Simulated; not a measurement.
C3H7FSi can be A, `C=CC[SiH2]F`, or B, `C/C([SiH3])=C\F`.

Calculated with an electronic-structure code (gas phase, PBE0-D4/def2-TZVP geometries, no zero-point term in ΔE). CCSD(T)/CBS adds triple-zeta CCSD(T) − MP2 to the extrapolated MP2 energy (def2 sets, frozen cores). Functionals use def2-TZVPP. B3LYP here is the variant with VWN-RPA as its local correlation; programs differ in this. One conformer a species, not always the lowest.

Problem. Which isomer does CCSD(T)/CBS put lower? Give the gap. (An estimate is asked.)

Solution. Computed: A, by 48.7 kcal/mol.

Problem. Give E(B) − E(A) in kcal/mol with PBE-D4, MP2/def2-TZVPP, PBE0-D4, B3LYP-D4, r2SCAN-D4, B2PLYP, CCSD/def2-TZVPP. (Best estimate.)

Solution. Computed: PBE-D4 42.4, MP2/def2-TZVPP 49.5, PBE0-D4 44.4, B3LYP-D4 45.8, r2SCAN-D4 45.5, B2PLYP 47.4, CCSD/def2-TZVPP 48.1. None reverses the order clearly.

Largest T1 diagnostic: 0.012.

From PBE to PBE0 (25 % exact exchange), in def2-TZVPP and without D4, E(B) − E(A) moves by +2.0 kcal/mol.

Wall-clock times of runs on species here: CCSD(T)/def2-TZVPP single point (2 runs), 2.2 s to 3 min each. They ran on 2 to 4 threads of AMD EPYC 7R13 or Arm Neoverse V1, plus one NVIDIA H100 GPU for one of the runs. Shared hosts and GPUs; development build.
